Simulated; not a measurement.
Results at the PBE0-D4/def2-TZVP geometry: LUMO energy (PBE0/def2-TZVPP) -0.69 eV; HOMO–LUMO gap (ωB97M-V/def2-TZVPP) 10.20 eV; HOMO–LUMO gap (B3LYP/def2-TZVPP) 5.66 eV.

**Question.** Which molecule gave them?
A. `Oc1ccc(O)cc1`
B. `Clc1cccs1`
C. `O=Cc1ccco1`
D. `N#Cc1cccs1`

**Answer.** B. The others give `Oc1ccc(O)cc1`: -0.34, 9.65, 5.22; `O=Cc1ccco1`: -1.83, 9.60, 5.03; `N#Cc1cccs1`: -1.76, 9.80, 5.34.

B3LYP here is the variant with VWN-RPA as its local correlation; programs differ in this.

Wall-clock times of runs on species here: PBE0-D4/def2-TZVP vibrational analysis (4 runs), 99 s to 4.2 min each. They ran on 2 to 4 threads of AMD EPYC 7R13 or Arm Neoverse V1 (where recorded), plus one NVIDIA H100 GPU for 2 of the runs. Some shared hosts and GPUs; development build.
